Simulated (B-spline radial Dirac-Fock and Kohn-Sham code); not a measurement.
# Form factor and incoherent scattering function of U⁸⁴⁺

System: the U⁸⁴⁺ ion, [He] 2s2 2p4.

The computed values come from a radial B-spline solver: Dirac-Fock orbitals of the configuration average with a finite nucleus. f₀ is the Fourier transform of the spherical electron density, S the Waller-Hartree incoherent function, and s = sin θ/λ. The electron scattering factor follows from the Mott-Bethe formula f_e = 0.023934 Å⁻¹·(Z − f₀)/s².

| s (Å⁻¹) | f₀ | S | f_e (Å) |
| --- | --- | --- | --- |
| 0 | 8.000 | 0.000 | – |
| 0.05 | 8.000 | 0.000 | 804.186 |
| 0.1 | 7.998 | 0.002 | 201.049 |
| 0.15 | 7.997 | 0.004 | 89.357 |
| 0.2 | 7.994 | 0.008 | 50.265 |
| 0.25 | 7.990 | 0.012 | 32.171 |
| 0.3 | 7.986 | 0.018 | 22.342 |
| 0.35 | 7.981 | 0.024 | 16.416 |
| 0.4 | 7.976 | 0.032 | 12.569 |
| 0.45 | 7.969 | 0.040 | 9.932 |
| 0.5 | 7.962 | 0.049 | 8.045 |
| 0.6 | 7.945 | 0.071 | 5.588 |
| 0.7 | 7.925 | 0.096 | 4.107 |
| 0.8 | 7.903 | 0.125 | 3.145 |
| 0.9 | 7.877 | 0.158 | 2.486 |
| 1 | 7.849 | 0.194 | 2.014 |
| 1.1 | 7.818 | 0.234 | 1.665 |
| 1.2 | 7.784 | 0.277 | 1.400 |
| 1.4 | 7.708 | 0.373 | 1.029 |
| 1.6 | 7.622 | 0.482 | 0.789 |
| 1.8 | 7.526 | 0.602 | 0.624 |
| 2 | 7.420 | 0.732 | 0.506 |
| 2.5 | 7.121 | 1.099 | 0.325 |
| 3 | 6.780 | 1.507 | 0.227 |
| 3.5 | 6.407 | 1.940 | 0.167 |
| 4 | 6.015 | 2.382 | 0.129 |
| 5 | 5.216 | 3.243 | 0.083 |
| 6 | 4.453 | 4.011 | 0.058 |

f₀ starts at the number of electrons, 8. The sum of ⟨r²⟩ over the electrons is 0.02078 bohr². For an ion f_e diverges as s goes to zero, because of the net charge.
